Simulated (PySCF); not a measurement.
PySCF job for C₂HCl₂, SMILES Cl[C]=CCl (connectivity only; charge and spin as stated), charge +1, multiplicity 1, ADC(2)/aug-cc-pVDZ. Geometry: B3LYP-D3(BJ)/def2-SVP. The multiplicity is an assumed one; other spin states were not compared. The isomer is the one that the SMILES or the coordinates give; other isomers of the formula were not compared.

```python
import numpy as np
from pyscf import gto, scf, dft, adc

mol = gto.M(
    atom='''
    Cl   -0.19703292   -2.04991714    0.00000000
    C     0.34007529   -0.57582272   -0.00000000
    C     0.77427288    0.65057179   -0.00000000
    Cl   -0.30592301    1.97447008    0.00000000
    H     1.86416178    0.83410547    0.00000000
    ''',
    basis='aug-cc-pVDZ',
    charge=1,
    spin=0,
    max_memory=1600,
    verbose=4,
)
mf = scf.RHF(mol)
mf.conv_tol = 1e-10
mf.max_cycle = 100
mf.kernel()
res = {}
for kind, nroots in (('ee', 6), ('ip', 6), ('ea', 2)):
    a = adc.ADC(mf).density_fit('aug-cc-pvdz-ri')
    a.method, a.method_type = 'adc(2)', kind
    e, v, p, x = a.kernel(nroots=nroots)
    res[kind] = (e * 27.211386245988, p)
for kind, (e, p) in res.items():
    print(kind, 'energies / eV', np.round(e, 3), 'strengths', np.round(p, 4))
```

Log of the run:

```
PySCF version 2.14.0

[INPUT] verbose = 4
[INPUT] num. atoms = 5
[INPUT] num. electrons = 46
[INPUT] charge = 1
[INPUT] spin (= nelec alpha-beta = 2S) = 0
[INPUT] symmetry False subgroup None
[INPUT] Mole.unit = angstrom
[INPUT] Symbol           X                Y                Z      unit          X                Y                Z       unit  Magmom
[INPUT]  1 Cl    -0.197032920000  -2.049917140000   0.000000000000 AA   -0.372338256323  -3.873781972652   0.000000000000 Bohr   0.0
[INPUT]  2 C      0.340075290000  -0.575822720000   0.000000000000 AA    0.642649159832  -1.088147237102   0.000000000000 Bohr   0.0
[INPUT]  3 C      0.774272880000   0.650571790000   0.000000000000 AA    1.463163688878   1.229402507468   0.000000000000 Bohr   0.0
[INPUT]  4 Cl    -0.305923010000   1.974470080000   0.000000000000 AA   -0.578110704103   3.731207692348   0.000000000000 Bohr   0.0
[INPUT]  5 H      1.864161780000   0.834105470000   0.000000000000 AA    3.522755216082   1.576230897302   0.000000000000 Bohr   0.0

nuclear repulsion = 168.55795908794
number of shells = 37
number of NR pGTOs = 181
number of NR cGTOs = 109
basis = aug-cc-pVDZ
ecp = {}


[settings echo left out]
init E= -996.157447860291
  HOMO = -0.21970295271193  LUMO = -0.0801525271564634  gap/eV = 3.79736
cycle= 1 E= -994.743670314785  delta_E= 1.41  |g|= 0.712  |ddm|= 2.87
  HOMO = -0.658436327651313  LUMO = -0.394849927463297  gap/eV = 7.17255
cycle= 2 E= -994.855455937494  delta_E= -0.112  |g|= 0.483  |ddm|= 1.94
  HOMO = -0.619649356427688  LUMO = -0.247405584082651  gap/eV = 10.12927
cycle= 3 E= -994.919588710429  delta_E= -0.0641  |g|= 0.0755  |ddm|= 0.731
  HOMO = -0.612565262627344  LUMO = -0.22881922450768  gap/eV = 10.44226
cycle= 4 E= -994.922281092752  delta_E= -0.00269  |g|= 0.0274  |ddm|= 0.16
  HOMO = -0.615196135565022  LUMO = -0.225642078487843  gap/eV = 10.60031
cycle= 5 E= -994.922837094369  delta_E= -0.000556  |g|= 0.00955  |ddm|= 0.0732
  HOMO = -0.616230720100899  LUMO = -0.225501608590182  gap/eV = 10.63228
cycle= 6 E= -994.922930059972  delta_E= -9.3e-05  |g|= 0.00553  |ddm|= 0.0268
  HOMO = -0.616455583958626  LUMO = -0.224682399418259  gap/eV = 10.66069
cycle= 7 E= -994.922947082152  delta_E= -1.7e-05  |g|= 0.00108  |ddm|= 0.0138
  HOMO = -0.616335112964999  LUMO = -0.224444487661353  gap/eV = 10.66389
cycle= 8 E= -994.922948110631  delta_E= -1.03e-06  |g|= 0.000383  |ddm|= 0.00338
  HOMO = -0.616345675934054  LUMO = -0.224386251073978  gap/eV = 10.66576
cycle= 9 E= -994.922948199311  delta_E= -8.87e-08  |g|= 0.000104  |ddm|= 0.00107
  HOMO = -0.616328685772257  LUMO = -0.224381313392145  gap/eV = 10.66543
cycle= 10 E= -994.922948210089  delta_E= -1.08e-08  |g|= 2.89e-05  |ddm|= 0.000613
  HOMO = -0.616329173091064  LUMO = -0.224381642224374  gap/eV = 10.66544
cycle= 11 E= -994.922948211019  delta_E= -9.29e-10  |g|= 7.73e-06  |ddm|= 0.000146
  HOMO = -0.616328873747745  LUMO = -0.224381039069251  gap/eV = 10.66544
cycle= 12 E= -994.922948211082  delta_E= -6.3e-11  |g|= 3.01e-06  |ddm|= 2.96e-05
  HOMO = -0.616329300988024  LUMO = -0.224381693161582  gap/eV = 10.66544
Extra cycle  E= -994.922948211085  delta_E= -3.18e-12  |g|= 1.72e-06  |ddm|= 8.4e-06
converged SCF energy = -994.922948211085

******** <class 'pyscf.adc.radc.RADC'> ********
******** ADC Orbital Information ********
Number of Frozen Occupied Orbitals: 0
Number of Frozen Virtual Orbitals: 0
Number of Active Occupied Orbitals: 23
Number of Active Virtual Orbitals: 86
*****************************************
******** <class 'pyscf.df.df.DF'> ********
auxbasis = aug-cc-pvdz-ri
Reference correlation energy (doubles): -0.55242492
MP2 correlation energy of reference state (a.u.) = -0.55242492

******** <class 'pyscf.adc.radc_ee.RADCEE'> ********
max_space = 12
max_cycle = 50
conv_tol = 1e-08

*************************************************************
        ADC calculation summary (singlet states only)
*************************************************************
adc(2) root 0  |  Energy (Eh) =   0.0672625999  |  Energy (eV) =   1.83030857  |  Osc. strength = 0.00003750  |  conv = True
adc(2) root 1  |  Energy (Eh) =   0.1322321897  |  Energy (eV) =   3.59822116  |  Osc. strength = 0.00801913  |  conv = True
adc(2) root 2  |  Energy (Eh) =   0.1774015166  |  Energy (eV) =   4.82734115  |  Osc. strength = 0.00040337  |  conv = True
adc(2) root 3  |  Energy (Eh) =   0.2270522253  |  Energy (eV) =   6.17840575  |  Osc. strength = 0.00519068  |  conv = True
adc(2) root 4  |  Energy (Eh) =   0.2478406997  |  Energy (eV) =   6.74408895  |  Osc. strength = 0.00004019  |  conv = True
adc(2) root 5  |  Energy (Eh) =   0.2553151127  |  Energy (eV) =   6.94747809  |  Osc. strength = 0.80548208  |  conv = False

WARN: Davidson iterations for 1 root(s) did not converge!!!


******** <class 'pyscf.adc.radc.RADC'> ********
******** ADC Orbital Information ********
Number of Frozen Occupied Orbitals: 0
Number of Frozen Virtual Orbitals: 0
Number of Active Occupied Orbitals: 23
Number of Active Virtual Orbitals: 86
*****************************************
******** <class 'pyscf.df.df.DF'> ********
auxbasis = aug-cc-pvdz-ri
Reference correlation energy (doubles): -0.55242492
MP2 correlation energy of reference state (a.u.) = -0.55242492

******** <class 'pyscf.adc.radc_ip.RADCIP'> ********
max_space = 12
max_cycle = 50
conv_tol = 1e-08

*************************************************************
        ADC calculation summary (doublet states only)
*************************************************************
adc(2) root 0  |  Energy (Eh) =   0.5820159508  |  Energy (eV) =  15.83746071  |  Spec. factor = 1.78746932  |  conv = True
adc(2) root 1  |  Energy (Eh) =   0.6279355049  |  Energy (eV) =  17.08699542  |  Spec. factor = 1.79048762  |  conv = True
adc(2) root 2  |  Energy (Eh) =   0.6837823149  |  Energy (eV) =  18.60666452  |  Spec. factor = 1.77209613  |  conv = True
adc(2) root 3  |  Energy (Eh) =   0.7410900991  |  Energy (eV) =  20.16608876  |  Spec. factor = 1.78209848  |  conv = True
adc(2) root 4  |  Energy (Eh) =   0.7690634169  |  Energy (eV) =  20.92728151  |  Spec. factor = 1.71168665  |  conv = True
adc(2) root 5  |  Energy (Eh) =   0.8024874857  |  Energy (eV) =  21.83679675  |  Spec. factor = 1.75240253  |  conv = True

******** <class 'pyscf.adc.radc.RADC'> ********
******** ADC Orbital Information ********
Number of Frozen Occupied Orbitals: 0
Number of Frozen Virtual Orbitals: 0
Number of Active Occupied Orbitals: 23
Number of Active Virtual Orbitals: 86
*****************************************
******** <class 'pyscf.df.df.DF'> ********
auxbasis = aug-cc-pvdz-ri
Reference correlation energy (doubles): -0.55242492
MP2 correlation energy of reference state (a.u.) = -0.55242492

******** <class 'pyscf.adc.radc_ea.RADCEA'> ********
max_space = 12
max_cycle = 50
conv_tol = 1e-08

*************************************************************
        ADC calculation summary (doublet states only)
*************************************************************
adc(2) root 0  |  Energy (Eh) =  -0.3184530597  |  Energy (eV) =  -8.66554914  |  Spec. factor = 1.78558112  |  conv = True
adc(2) root 1  |  Energy (Eh) =  -0.1457691103  |  Energy (eV) =  -3.96657953  |  Spec. factor = 1.87790595  |  conv = True
ee energies / eV [1.83  3.598 4.827 6.178 6.744 6.947] strengths [0.000e+00 8.000e-03 4.000e-04 5.200e-03 0.000e+00 8.055e-01]
ip energies / eV [15.837 17.087 18.607 20.166 20.927 21.837] strengths [1.7875 1.7905 1.7721 1.7821 1.7117 1.7524]
ea energies / eV [-8.666 -3.967] strengths [1.7856 1.8779]
```

Convergence was not reached.
